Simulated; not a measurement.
Task: Fr I, configuration [Rn] 7s1. All-electron calculation, scalar-relativistic Kohn-Sham, RPBE, spin-polarised, spherical densities, finite nucleus; open shells are filled with parallel spins first (spin-orbit coupling, left out, can overturn this in heavy ions); Fermi nuclear charge, rms radius 5.6951 fm. Program: a radial shooting solver on a logarithmic mesh with Libxc functionals. Some entries of the table are withheld. Estimate them.

orbital,occ.,eigenvalue (eV),<r^2> (bohr^2),r(max) (bohr)
1s up,1,-101311.8,0.0003056,0.008954
1s down,1,-101311.8,0.0003056,0.008954
2s up,1,-18536.12,0.004600,0.05253
2s down,1,-18536.12,0.004600,0.05253
2p up,3,-15675.54,0.004006,0.04426
2p down,3,-15675.54,0.004006,0.04426
3s up,1,-4572.580,0.02948,0.1483
3s down,1,-4572.579,0.02948,0.1483
3p up,3,-3765.909,0.03102,0.1497
3p down,3,-3765.907,0.03102,0.1497
3d up,5,-3003.797,0.02575,0.1221
3d down,5,-3003.796,0.02575,0.1221
4s up,1,-1106.277,0.1383,0.3317
4s down,1,-1106.275,0.1383,0.3317
4p up,3,-842.1198,0.1597,0.3519
4p down,3,-842.1170,0.1597,0.3519
4d up,5,-555.3835,0.1764,0.3561
4d down,5,-555.3802,0.1764,0.3561
4f up,7,-244.1371,0.1863,0.3143
4f down,7,-244.1337,0.1863,0.3143
5s up,1,-221.4779,0.6291,0.7042
5s down,1,-221.4727,0.6291,0.7042
5p up,3,-143.5263,0.8069,0.7828
5p down,3,-143.5188,0.8069,0.7828
5d up,5,-57.6000,(1),0.9070
5d down,5,-57.5855,(2),0.9069
6s up,1,-28.3627,3.495,(3)
6s down,1,-28.3298,3.484,(4)
6p up,3,-12.2092,5.824,1.941
6p down,3,-12.1109,5.757,1.938
7s up,1,-2.2983,34.81,(5)
7p up,0,-0.7429,84.55,6.911

Result: 
(1) 5d up <r^2> (bohr^2): 1.221
(2) 5d down <r^2> (bohr^2): 1.221
(3) 6s up r(max) (bohr): 1.581
(4) 6s down r(max) (bohr): 1.582
(5) 7s up r(max) (bohr): 4.674

The calculation behind this took 0.38 s (wall time) on one thread of Intel Xeon Platinum 8488C. The host was shared with other jobs.
